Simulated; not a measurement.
Input (PBE0/def2-TZVPD):

Input:
```yaml
crystal:
  periodic: [false, false, false]
  atoms:
    - {symbol: K, position_ang: [-0.00000000, -0.00000000, -1.56987413]}
    - {symbol: Cl, position_ang: [0.00000000, 0.00000000, 1.75456520]}
basis:
  gaussian:
    orbitals: def2-TZVPD
hamiltonian:
  xc: {name: PBE0}
total_charge: 1
magnetization: {spin_polarized: true, initial_magnetization: 1}
output: {forces: true}
```

Output:

```
WARN dft: RAYON_NUM_THREADS=1 ignored (pool sized by the plan → 1); use --threads N
Functional definition: PBE0
integrals: 0.02 GiB planned
683 factors; their error is unknown
mean field: 0.30 GiB planned
mean field evaluation 1: about -28830.2848 eV, gradient 2.3e1 eV
mean field evaluation 2: about -28831.5998 eV, gradient 1.8e1 eV
mean field evaluation 4: about -28832.6167 eV, gradient 2.2e-1 eV
mean field evaluation 8: about -28832.7334 eV, gradient 5.2e-3 eV
mean field evaluation 16: about -28832.7334 eV, gradient 2.0e-5 eV
mean field -28832.73338054 eV, -1059.5834082061 hartree, gradient 2.8e-6 eV, S^2 0.754195; 1 other end points of the search recorded, 0 dependent functions left out
the calculation of the forces begins
reference -28832.73342026 eV, -1059.5834096659 hartree; 18, 17 occupied and 64, 65 virtual orbitals, 683 factors
Total energy: -28832.73342026 eV, -1059.5834096659 hartree
Atom 0 at    -0.000000    -0.000000    -1.569874 Å, force    -0.000000     0.000000     0.024113 eV/Å
Atom 1 at     0.000000     0.000000     1.754565 Å, force    -0.000000     0.000000    -0.024113 eV/Å
Dipole moment:    -0.000000     0.000000    -1.350305 e Å
```
